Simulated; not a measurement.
The numbers below are computed, except where a source is named.
Ge+, 31 electrons, occupied as [Ar] 3d10 4p3 (not the ground configuration).

Code: a radial shooting solver on a logarithmic mesh with Libxc functionals. Model: Dirac Kohn-Sham, PBE, spin-unpolarised, spherical densities, finite nucleus; open shells fill j = l - 1/2 first; Fermi nuclear charge, rms radius 4.0742 fm.

Energy parts (eV):
| part | energy |
|---|---|
| total | -57089.727 |
| kinetic | 58298.650 |
| electron-nucleus | -137414.127 |
| Hartree | 24181.989 |
| exchange-correlation | -2156.240 |

Orbitals (lengths in bohr, moments of r in powers of bohr; r(max) is where P^2 peaks):
orbital  occ.  eigenvalue (eV)   r(max)     <r^2>
1s1/2       2        -10970.26  0.03073  0.002973
2s1/2       2        -1383.521   0.1761   0.05197
2p1/2       2        -1231.965   0.1392   0.04034
2p3/2       4        -1200.090   0.1421   0.04183
3s1/2       2        -180.8349   0.5426    0.4493
3p1/2       2        -130.8600   0.5377    0.4815
3p3/2       4        -126.5834   0.5461    0.4975
3d3/2       4         -41.9271   0.5020    0.6751
3d5/2       6         -41.3384   0.5049    0.6847
4p1/2       2         -12.8767    2.019     6.859
4p3/2       1         -12.6072    2.051     7.059

The highest occupied level is 4p3/2 at -12.607 eV. The density falls to 0.001 e/bohr^3 at r = 4.19 bohr.

Timing: the calculation behind this took 0.13 s on one thread (processor not recorded).
